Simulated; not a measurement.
Values are calculated unless marked as measured or tabulated.
Spin polarisation of the 5f9 shell in the californium ion Cf3+. Start: [Rn] 5f(up 4.5, down 4.5); electrons of 5f are moved from spin down to spin up, other shells keep equal spins. Level of theory: non-relativistic Kohn-Sham, PBEsol, spin-polarised, spherical densities, point nucleus (a radial shooting solver on a logarithmic mesh with Libxc functionals).

| moment (Bohr magnetons) | E - E(0) (eV) | e(5f up) (eV) | e(5f down) (eV) | 6p down minus up (eV) | 6s down minus up (eV) |
|---|---|---|---|---|---|
| 0 | 0.000 | -40.637 | -40.637 | 0.000 | 0.000 |
| 1 | -0.156 | -40.941 | -40.316 | 0.300 | 0.381 |
| 2 | -0.625 | -41.229 | -39.980 | 0.601 | 0.762 |
| 3 | -1.406 | -41.502 | -39.626 | 0.904 | 1.145 |
| 4 | -2.502 | -41.760 | -39.255 | 1.207 | 1.529 |
| 5 | -3.912 | -42.003 | -38.865 | 1.513 | 1.917 |

At moment 5 the spin-polarisation energy is -3.912 eV and the 5f exchange splitting 3.138 eV, that is 0.628 eV per Bohr magneton; E = -I m^2/4 would give I = 0.626 eV.

Time and hardware: 6 timed runs behind this took 0.33 to 0.35 s of wall time each (median 0.34 s), on one thread (processor not recorded).
